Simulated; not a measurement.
Cost and result up the ladder for trans-Pd(acnac)2 (C₁₀H₁₆N₂O₂Pd) (31 atoms). The state is a singlet with charge 0. Geometry: PBE-D4/def2-SVP.

```xyz
31

C    -0.008    2.618   -1.327
C     0.788    3.728   -1.978
C    -1.403    2.731   -1.228
C    -2.288    1.777   -0.646
C    -3.773    2.074   -0.631
C     0.008   -2.619    1.324
C    -0.788   -3.730    1.975
C     1.403   -2.732    1.225
C     2.288   -1.778    0.644
C     3.774   -2.072    0.636
N    -1.873    0.642   -0.117
N     1.872   -0.643    0.115
O     0.727    1.637   -0.912
O    -0.727   -1.638    0.910
Pd    0.000   -0.001   -0.001
H     0.147    4.557   -2.331
H     1.531    4.126   -1.256
H     1.362    3.322   -2.836
H    -1.857    3.642   -1.639
H    -4.003    3.052   -1.092
H    -4.159    2.082    0.409
H    -4.333    1.291   -1.184
H    -2.595    0.026    0.276
H    -0.148   -4.562    2.322
H    -1.357   -3.325    2.838
H    -1.536   -4.124    1.256
H     1.857   -3.644    1.635
H     4.000   -3.068    1.057
H     4.323   -1.313    1.232
H     4.175   -2.032   -0.398
H     2.594   -0.027   -0.278
```

The program on 2 threads of AMD EPYC 7R13 on a shared host and a share (18 GiB) of an NVIDIA H100 80GB HBM3. Times are rough, and most runs start from the orbitals of an earlier one. PBE0-D4/def2-TZVP serves as the yardstick here, not as an exact answer. Differences are given only for rows in sets of like size (and for xTB, whose basis is part of the method), since another set adds its own error. Binding counts from free atoms at the same level (C triplet, N quartet, O triplet, Pd singlet, H doublet; other spins of the atoms weren't run), without zero-point energy or a counterpoise term.

In the def2 sets Pd takes a core potential; there is no spin–orbit coupling. Correlated methods freeze 14 core orbitals; core or outer-core shells of Pd are correlated, in sets that lack core-valence functions. The rows differ in basis, and correlated rows in double-zeta sets carry the largest basis error. Single mean-field runs in def2-TZVP are fitted with def2-universal-jkfit. No other spin state of charge 0 was run.

Correlated methods converge slowly with the basis, most of all in double-zeta sets.

| level | functions | wall time |
| --- | --- | --- |
| PBE0-D4/def2-TZVP | 570 | 3.5 s |
| PBE-D4/def2-TZVP (with forces) | 570 | 4.9 s |
| PBE-D4/def2-SVP | 307 | 5.5 s |
| MP2/def2-TZVP | 570 | 6 s |
| r2SCAN-D4/def2-TZVP | 570 | 6.5 s |
| PBE0-D4/def2-SVP | 307 | 6.5 s |
| CCSD(T)/def2-SVP | 307 | 62 s |

(1) Estimate what each level gives for the binding energy per atom (eV).

## Answers

(1) 
| level | binding energy per atom (eV) | difference from PBE0-D4/def2-TZVP (eV) | remarks |
| --- | --- | --- | --- |
| PBE0-D4/def2-TZVP | 4.48 | 0.00 | – |
| PBE-D4/def2-TZVP (with forces) | 4.61 | 0.13 | – |
| PBE-D4/def2-SVP | 4.67 | – | – |
| MP2/def2-TZVP | 4.37 | -0.11 | test for broken spin undecided |
| r2SCAN-D4/def2-TZVP | 4.48 | 0.00 | – |
| PBE0-D4/def2-SVP | 4.54 | – | – |
| CCSD(T)/def2-SVP | 4.26 | – | test for broken spin undecided |
